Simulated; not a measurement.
Polarisabilities and homonuclear dispersion coefficients (atomic units). All-electron calculation, non-relativistic Kohn-Sham, LDA (Slater exchange, VWN5 correlation), spin-polarised, spherical densities, point nucleus; open shells are filled with parallel spins first (spin-orbit coupling, left out, can overturn this in heavy ions). Program: a radial shooting solver on a logarithmic mesh with Libxc functionals. Response by self-consistent Sternheimer equations with the Hartree and adiabatic LDA kernel. For heavy and open-shell atoms this level of theory can miss by tens of per cent. "Uncoupled" leaves out the induced potential. Quadrupole and octupole values are given only where no p, d or f shell is open. The Sternheimer factor gamma scales a distant field gradient at the nucleus by 1 - gamma.

[
 {"species": "Rf2+", "configuration": "[Rn] 5f14 7s2", "alpha1 (bohr^3)": "55.29", "alpha1, uncoupled": "107.3", "alpha2 (bohr^5)": "206.9", "alpha3 (bohr^7)": "6314", "C6": "540.9", "C8": "16690", "Sternheimer gamma": "-108", "recommended alpha1": "-"},
 {"species": "Es", "configuration": "[Rn] 5f11 7s2", "alpha1 (bohr^3)": "220.9", "alpha1, uncoupled": "428.7", "alpha2 (bohr^5)": "-", "alpha3 (bohr^7)": "-", "C6": "3866", "C8": "-", "Sternheimer gamma": "-", "recommended alpha1": "118 +/- 20"},
 {"species": "Es2+", "configuration": "[Rn] 5f11", "alpha1 (bohr^3)": "9.004", "alpha1, uncoupled": "18.85", "alpha2 (bohr^5)": "-", "alpha3 (bohr^7)": "-", "C6": "71.03", "C8": "-", "Sternheimer gamma": "-", "recommended alpha1": "-"},
 {"species": "F+", "configuration": "[He] 2s2 2p4", "alpha1 (bohr^3)": "1.890", "alpha1, uncoupled": "2.332", "alpha2 (bohr^5)": "-", "alpha3 (bohr^7)": "-", "C6": "3.539", "C8": "-", "Sternheimer gamma": "-", "recommended alpha1": "-"},
 {"species": "Lr+", "configuration": "[Rn] 5f14 7s2", "alpha1 (bohr^3)": "92.56", "alpha1, uncoupled": "179.5", "alpha2 (bohr^5)": "-", "alpha3 (bohr^7)": "-", "C6": "1119", "C8": "-", "Sternheimer gamma": "-", "recommended alpha1": "-"},
 {"species": "Fe", "configuration": "[Ar] 3d6 4s2", "alpha1 (bohr^3)": "58.53", "alpha1, uncoupled": "107.1", "alpha2 (bohr^5)": "-", "alpha3 (bohr^7)": "-", "C6": "515.0", "C8": "-", "Sternheimer gamma": "-", "recommended alpha1": "62 +/- 4"},
 {"species": "B+", "configuration": "[He] 2s2", "alpha1 (bohr^3)": "10.78", "alpha1, uncoupled": "20.29", "alpha2 (bohr^5)": "29.92", "alpha3 (bohr^7)": "185.1", "C6": "29.17", "C8": "549.8", "Sternheimer gamma": "0.585", "recommended alpha1": "-"},
 {"species": "Li+", "configuration": "[He]", "alpha1 (bohr^3)": "0.2150", "alpha1, uncoupled": "0.2298", "alpha2 (bohr^5)": "0.1429", "alpha3 (bohr^7)": "0.2338", "C6": "0.09114", "C8": "0.3328", "Sternheimer gamma": "0.262", "recommended alpha1": "-"}
]

Recommended values: Schwerdtfeger and Nagle, table of static dipole polarisabilities (2023 update), measured or computed.

Beside tabulated values, note that relativity, absent from the non-relativistic runs, is large for the heavy elements.

Time and hardware: 8 timed runs behind this took 0.09 to 5.1 s of wall time each (median 1.4 s), on one thread (processor not recorded).
